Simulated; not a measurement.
Computed order of ionisation of americium. At each step one electron was removed from each of the four highest sub-shells of the ion before, moves of one valence electron (up to charge 6) and mostly the configuration listed by NIST too were tried, and the lowest configuration was kept. All-electron calculation, Dirac Kohn-Sham, relativistic LDA (MacDonald-Vosko exchange, VWN5 correlation), spin-unpolarised, spherical densities, finite nucleus; Fermi nuclear charge, rms radius of each element as measured or else 0.836 A^(1/3) + 0.57 fm. Program: a radial shooting solver on a logarithmic mesh with Libxc functionals. Sub-shells are occupied by j as written (lower j first in brackets).

| species | lowest configuration found | NIST configuration | margin to the next tried (eV) | IE (eV) | NIST IE (eV) | kind |
|---|---|---|---|---|---|---|
| Am | [Rn] 5f(5/2: 6, 7/2: 1) 7s2 | same | 1.411 | 6.589 | 5.974 | exp. |
| Am+ | [Rn] 5f(5/2: 6, 7/2: 1) 7s1 | same | 0.644 | 12.043 | 11.7 | semi-emp. |
| Am2+ | [Rn] 5f(5/2: 6, 7/2: 1) | same | 2.176 | 21.978 | 21.7 | semi-emp. |
| Am3+ | [Rn] 5f(5/2: 6, 7/2: 0) | same | 1.274 | 37.564 | 36.8 | semi-emp. |
| Am4+ | [Rn] 5f(5/2: 5, 7/2: 0) | same | 11.819 | 53.420 | 50 | theory |
| Am5+ | [Rn] 5f(5/2: 4, 7/2: 0) | same | 11.930 | 70.482 | 68 | theory |
| Am6+ | [Rn] 5f(5/2: 3, 7/2: 0) | same | 9.151 | 88.606 | 95 | theory |
| Am7+ | [Rn] 5f(5/2: 2, 7/2: 0) | [Hg] 5f(5/2: 3, 7/2: 0) 6p(1/2: 2, 3/2: 3) lies 6.042 eV higher | 6.042 | 107.69 | 110 | theory |
| Am8+ | [Rn] 5f(5/2: 1, 7/2: 0) | differs (not computed) | 2.639 | 126.63 | 125 | theory |
| Am9+ | [Hg] 5f(5/2: 1, 7/2: 0) 6p(1/2: 2, 3/2: 3) | differs (not computed) | 1.030 | 141.56 | 141 | theory |
| Am10+ | [Hg] 5f(5/2: 1, 7/2: 0) 6p(1/2: 2, 3/2: 2) | differs (not computed) | 2.971 | 156.79 | 163 | theory |
| Am11+ | [Hg] 5f(5/2: 1, 7/2: 0) 6p(1/2: 2, 3/2: 1) | differs (not computed) | 5.041 | 172.27 | 184 | theory |
| Am12+ | [Hg] 5f(5/2: 1, 7/2: 0) 6p(1/2: 2, 3/2: 0) | same | 7.257 | 197.61 | 206 | theory |
| Am13+ | [Hg] 6p(1/2: 2, 3/2: 0) | same | 9.942 | 227.10 | 225 | theory |

Reference values: NIST Atomic Spectra Database (exp. = measured, semi-emp. = semi-empirical, theory = theoretical value adopted there). Spin polarisation and multiplet splitting are left out, so open shells lie too high by an amount that depends on their filling.

Beside tabulated values, note that spin-unpolarised runs miss the spin-polarisation part of the exchange energy of open shells.

Time and hardware: 15 timed runs behind this took 0.18 to 3.7 s of wall time each (median 0.19 s), on one thread (processor not recorded).
